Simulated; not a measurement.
Bk+, configuration [Rn] 5f9 7s1 (the NIST ground configuration).

All-electron calculation, non-relativistic Kohn-Sham, LDA (Slater exchange, Perdew-Wang correlation), spin-polarised, spherical densities, point nucleus; open shells are filled with parallel spins first (spin-orbit coupling, left out, can overturn this in heavy ions); relativity is left out, which matters for an element this heavy. Program: a radial shooting solver on a logarithmic mesh with Libxc functionals.

Energy parts (eV):
part                       energy
total                  -791683.23
kinetic                 791475.85
electron-nucleus      -1878344.53
Hartree                 307820.69
exchange-correlation    -12635.24

Orbitals (lengths in bohr, moments of r in powers of bohr; <r^-3> diverges for s and p1/2):
[
 {"orbital": "1s up", "occ.": "1", "eigenvalue (eV)": "-112073.2", "<r^4>": "2.651e-07", "<r>": "0.01559", "<r^-3>": "-"},
 {"orbital": "1s down", "occ.": "1", "eigenvalue (eV)": "-112073.2", "<r^4>": "2.651e-07", "<r>": "0.01559", "<r^-3>": "-"},
 {"orbital": "2s up", "occ.": "1", "eigenvalue (eV)": "-19652.38", "<r^4>": "0.00004111", "<r>": "0.06511", "<r^-3>": "-"},
 {"orbital": "2s down", "occ.": "1", "eigenvalue (eV)": "-19652.28", "<r^4>": "0.00004111", "<r>": "0.06511", "<r^-3>": "-"},
 {"orbital": "2p up", "occ.": "3", "eigenvalue (eV)": "-19053.20", "<r^4>": "0.00002538", "<r>": "0.05486", "<r^-3>": "33190"},
 {"orbital": "2p down", "occ.": "3", "eigenvalue (eV)": "-19053.14", "<r^4>": "0.00002538", "<r>": "0.05486", "<r^-3>": "33190"},
 {"orbital": "3s up", "occ.": "1", "eigenvalue (eV)": "-5039.866", "<r^4>": "0.001301", "<r>": "0.1615", "<r^-3>": "-"},
 {"orbital": "3s down", "occ.": "1", "eigenvalue (eV)": "-5039.050", "<r^4>": "0.001301", "<r>": "0.1615", "<r^-3>": "-"},
 {"orbital": "3p up", "occ.": "3", "eigenvalue (eV)": "-4742.266", "<r^4>": "0.001121", "<r>": "0.1529", "<r^-3>": "7599"},
 {"orbital": "3p down", "occ.": "3", "eigenvalue (eV)": "-4741.504", "<r^4>": "0.001121", "<r>": "0.1529", "<r^-3>": "7600"},
 {"orbital": "3d up", "occ.": "5", "eigenvalue (eV)": "-4184.383", "<r^4>": "0.0007070", "<r>": "0.1321", "<r^-3>": "1392"},
 {"orbital": "3d down", "occ.": "5", "eigenvalue (eV)": "-4183.794", "<r^4>": "0.0007069", "<r>": "0.1321", "<r^-3>": "1392"},
 {"orbital": "4s up", "occ.": "1", "eigenvalue (eV)": "-1306.244", "<r^4>": "0.02425", "<r>": "0.3415", "<r^-3>": "-"},
 {"orbital": "4s down", "occ.": "1", "eigenvalue (eV)": "-1305.781", "<r^4>": "0.02422", "<r>": "0.3414", "<r^-3>": "-"},
 {"orbital": "4p up", "occ.": "3", "eigenvalue (eV)": "-1166.212", "<r^4>": "0.02463", "<r>": "0.3399", "<r^-3>": "2013"},
 {"orbital": "4p down", "occ.": "3", "eigenvalue (eV)": "-1165.732", "<r^4>": "0.02460", "<r>": "0.3398", "<r^-3>": "2013"},
 {"orbital": "4d up", "occ.": "5", "eigenvalue (eV)": "-903.8771", "<r^4>": "0.02485", "<r>": "0.3340", "<r^-3>": "341.1"},
 {"orbital": "4d down", "occ.": "5", "eigenvalue (eV)": "-903.3474", "<r^4>": "0.02480", "<r>": "0.3339", "<r^-3>": "341.2"},
 {"orbital": "4f up", "occ.": "7", "eigenvalue (eV)": "-537.9922", "<r^4>": "0.02345", "<r>": "0.3168", "<r^-3>": "90.55"},
 {"orbital": "4f down", "occ.": "7", "eigenvalue (eV)": "-537.2742", "<r^4>": "0.02338", "<r>": "0.3167", "<r^-3>": "90.56"},
 {"orbital": "5s up", "occ.": "1", "eigenvalue (eV)": "-288.1615", "<r^4>": "0.4052", "<r>": "0.6945", "<r^-3>": "-"},
 {"orbital": "5s down", "occ.": "1", "eigenvalue (eV)": "-285.4250", "<r^4>": "0.4032", "<r>": "0.6936", "<r^-3>": "-"},
 {"orbital": "5p up", "occ.": "3", "eigenvalue (eV)": "-232.0614", "<r^4>": "0.4828", "<r>": "0.7208", "<r^-3>": "504.3"},
 {"orbital": "5p down", "occ.": "3", "eigenvalue (eV)": "-229.2356", "<r^4>": "0.4806", "<r>": "0.7197", "<r^-3>": "506.8"},
 {"orbital": "5d up", "occ.": "5", "eigenvalue (eV)": "-132.9152", "<r^4>": "0.7594", "<r>": "0.7919", "<r^-3>": "72.06"},
 {"orbital": "5d down", "occ.": "5", "eigenvalue (eV)": "-129.9344", "<r^4>": "0.7588", "<r>": "0.7910", "<r^-3>": "72.43"},
 {"orbital": "6s up", "occ.": "1", "eigenvalue (eV)": "-44.0258", "<r^4>": "11.19", "<r>": "1.575", "<r^-3>": "-"},
 {"orbital": "6s down", "occ.": "1", "eigenvalue (eV)": "-42.1296", "<r^4>": "11.73", "<r>": "1.592", "<r^-3>": "-"},
 {"orbital": "6p up", "occ.": "3", "eigenvalue (eV)": "-28.6982", "<r^4>": "19.53", "<r>": "1.783", "<r^-3>": "74.15"},
 {"orbital": "6p down", "occ.": "3", "eigenvalue (eV)": "-27.1553", "<r^4>": "20.67", "<r>": "1.808", "<r^-3>": "70.62"},
 {"orbital": "5f up", "occ.": "7", "eigenvalue (eV)": "-18.3407", "<r^4>": "4.697", "<r>": "1.113", "<r^-3>": "10.28"},
 {"orbital": "5f down", "occ.": "2", "eigenvalue (eV)": "-15.5247", "<r^4>": "5.402", "<r>": "1.134", "<r^-3>": "10.08"},
 {"orbital": "7s up", "occ.": "1", "eigenvalue (eV)": "-8.2548", "<r^4>": "541.5", "<r>": "4.161", "<r^-3>": "-"},
 {"orbital": "7s down", "occ.": "0", "eigenvalue (eV)": "-7.4094", "<r^4>": "613.6", "<r>": "4.262", "<r^-3>": "-"}
]

The highest occupied level is 7s up at -8.255 eV. Spin moment in Bohr magnetons: 6. Virial ratio -V/T = 2.00026. The density falls to 0.001 e/bohr^3 at r = 4.64 bohr. For comparison, the ionisation energy in NIST's Atomic Spectra Database is 11.9 eV (semi-empirical). In exact Kohn-Sham theory the highest level is minus the ionisation energy, but local and semilocal functionals leave it too shallow, through self-interaction and a potential that decays too fast; potentials with the right tail come closer. The spin density at the nucleus is 11.15 e/bohr^3 (1s 0.02, 2s -0.41, 3s -0.57, 4s -0.31, 5s -2.57, 6s 3.57, 7s 11.42). Summed over all electrons, <r^2> = 76.47 bohr^2, which gives a Langevin (diamagnetic) susceptibility term of -60.6 x 10^-6 cm^3/mol. The electron density at the nucleus is 6.591e+05 e/bohr^3.

Timing: the calculation behind this took 0.29 s of wall time on one thread (processor not recorded).
